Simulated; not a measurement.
Question: The mean radii <r> (bohr) of the occupied orbitals of an atom or ion are listed with their occupations. Calculated with a radial shooting solver on a logarithmic mesh with Libxc functionals: Dirac Kohn-Sham, LDA (Slater exchange, Perdew-Wang correlation), spin-unpolarised, spherical densities, finite nucleus; Fermi nuclear charge, rms radius of each element as measured or else 0.836 A^(1/3) + 0.57 fm.

orbital      occ.      <r>
1s1/2           2  0.01457
2s1/2           2  0.05988
2p1/2           2  0.04868
2p3/2           4  0.05807
3s1/2           2   0.1467
3p1/2           1   0.1367
3p3/2           2   0.1508
7f5/2    0.428571   0.9037
7f7/2    0.571429   0.9076

Name the element and its charge. Open shells, if any, are shared by 2j + 1.

Answer: Z = 88, radium, charge +72: Ra72+ in [Ne] 3s2 3p3 7f1. The 1s radius gives Z: for a bare nucleus <r> = (2 gamma + 1)/(2Z) with gamma = sqrt(1 - (Z/c)^2), 0.01439 bohr for Z = 88, and screening makes it slightly larger (0.01457 here). The occupations add up to 16, and the charge is Z minus that.

The calculation behind this took 0.05 s of wall time on one thread (processor not recorded).
